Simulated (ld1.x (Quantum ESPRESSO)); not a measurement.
## Configuration tests for manganese (Mn) (TM)

```
Element                 : manganese
Generator               : ld1.x (Quantum ESPRESSO) 7.5
Type                    : norm-conserving Troullier–Martins (Kleinman–Bylander form)
Functional              : PW91
Relativity              : fully relativistic
Frozen core             : [Ne]
Valence charge          : 15
Reference configuration : 3s2 3p6 3d5 4s1.5 4p0.5
Partial waves           : 3p (bound): rc 1.40 bohr; 3d (bound): rc 1.60 bohr; 3s (bound): rc 0.90 bohr
Local potential         : the s channel
Core correction         : Bessel-smoothed model core inside 0.55 bohr
```

Open shells are filled in proportion to 2j + 1 (rel_dist='average').

Occupied shells without a wave of their own: 4p, 4s. They enter only through the test configuration that unscreens the potential, and ld1.x also counts them in the model core charge.

Energies are relative to the spin-unpolarised reference configuration 3s2 3p6 3d5 4s1.5 4p0.5; without spin polarisation the order of configurations can differ from experiment.

ld1.x takes every shell without a wave as core, so the model core holds the 4p, 4s electrons as well and exchange and correlation see them twice. This cancels in the reference configuration, but the file is broken for other ones, and its errors say nothing about a proper core correction.

```tsv
valence configuration	charge	ΔE all-electron (eV)	error AE − PS (meV)
3s2 3p6 3d5 4s2 4p0	0	-1.905	+24
3s2 3p6 3d5 4s1 4p0	+1	6.570	-193
3s2 3p6 3d5 4s0 4p0	+2	22.211	-829
3s2 3p6 3d5 4s1 4p1	0	1.972	-34
3s2 3p6 3d6 4s1 4p0	0	-2.280	-40
3s2 3p6 3d5 4s0 4p1	+1	11.328	-245
3s2 3p6 3d4 4s2 4p1	0	5.934	+64
```

Levels in the configuration 3s2 3p6 3d5 4s2 4p0:

```tsv
level	all-electron (eV)	pseudo (eV)
3s j=1/2	-85.861	-85.854
3p j=1/2	-55.479	-55.472
3p j=3/2	-54.205	-54.198
3d j=3/2	-6.915	-6.903
3d j=5/2	-6.796	-6.785
4s j=1/2	-5.159	-5.214
```

Cost: the run behind this needed 1.8 s of wall time on one thread (processor not recorded).
